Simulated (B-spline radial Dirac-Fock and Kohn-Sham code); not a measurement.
Model: Dirac-Fock (average of configuration) total-energy differences with a finite nucleus, the Breit interaction including its frequency dependence, and self-energy and vacuum-polarisation corrections. Program: a radial atomic solver. Free neutral atoms.

Q: Order these X-ray lines by photon energy, lowest first.
A. Pd Lα2
B. Th Mζ2
C. Cd Lβ7
D. Mo Lα1
E. Cf Mβ
F. Cs Lβ1

A: D (2294.5 eV), B (2315.5 eV), A (2834.2 eV), C (3538.7 eV), E (3947.9 eV), F (4620.6 eV).

Values without a named source are computed, but for edge energies of neutral atoms, which are taken from tables.
